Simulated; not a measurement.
Pa3.5+, 87.5 electrons, occupied as [Hg] 5f(up 1, down 1) 6p(up 2.75, down 2.75) (fractional occupations, a model configuration). Method: scalar-relativistic Kohn-Sham, PBE, spin-polarised, spherical densities, point nucleus; computed with a radial shooting solver on a logarithmic mesh with Libxc functionals.

Radial electron density D(r) = 4 pi r^2 rho(r):

r (bohr),D(r) (e/bohr)
0.00055,9.382
0.0006352,11.45
0.0007395,14.09
0.000854,17.10
0.0009863,20.69
0.001148,25.19
0.001326,30.22
0.001531,36.06
0.001783,43.18
0.002059,50.85
0.002378,59.41
0.002768,69.32
0.003197,79.36
0.003692,89.75
0.004298,100.7
0.004964,110.4
0.005733,118.9
0.006674,125.9
0.007708,129.9
0.008901,131.0
0.01036,129.1
0.01197,125.0
0.01382,120.0
0.01609,115.9
0.01858,115.4
0.02146,120.3
0.02498,131.8
0.02885,147.3
0.03332,163.5
0.03879,175.7
0.0448,177.9
0.05174,169.8
0.06023,154.9
0.06956,143.1
0.08033,141.7
0.09352,152.9
0.108,166.8
0.1247,170.4
0.1452,154.9
0.1677,128.4
0.1937,107.5
0.2255,104.9
0.2604,115.9
0.3007,122.3
0.3501,110.1
0.4043,84.22
0.4669,58.87
0.5436,43.70
0.6278,38.90
0.725,35.90
0.844,29.81
0.9748,22.33
1.126,16.07
1.311,11.97
1.514,9.507
1.748,7.247
2.035,4.752
2.35,2.665
2.714,1.227
3.16,0.4298
3.649,0.1253
4.214,0.02819
4.906,0.004338
5.666,0.0005561

D(r) has 4 maxima, at r = 0.00876, 0.0430, 0.120, 0.298 bohr, and minima at 0.0176, 0.0760, 0.213 bohr, inside which lie 1.84, 10.85, 30.18 electrons.

Cost: the run behind this took 0.48 s of wall time on one thread (processor not recorded).
